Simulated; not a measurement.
The numbers below are computed, except where a source is named.
Problem. Coulomb parameter of the 5d shell of the tantalum ion Ta3+ in the model configuration [Xe] 4f14 5d1 6p1, as a second difference U = [E(n + 0.25) + E(n - 0.25) - 2 E(n)] / (0.25)^2 with all orbitals relaxed. "Bare": the charge of the atom changes with n. "Screened": the 6p shell takes up the change at fixed total charge, which measures U(5d,5d) + U(6p,6p) - 2 U(5d,6p). Code: a radial shooting solver on a logarithmic mesh with Libxc functionals. Model: Dirac Kohn-Sham, PBEsol, spin-unpolarised, spherical densities, finite nucleus; open shells are shared between the two j in proportion to 2j + 1; Fermi nuclear charge, rms radius 5.3507 fm. Estimate both.

Solution. U(bare) = 11.685 eV, U(screened by 6p) = 1.477 eV.

Run times: 5 timed runs behind this took 0.2 s of wall time each, on one thread (processor not recorded).
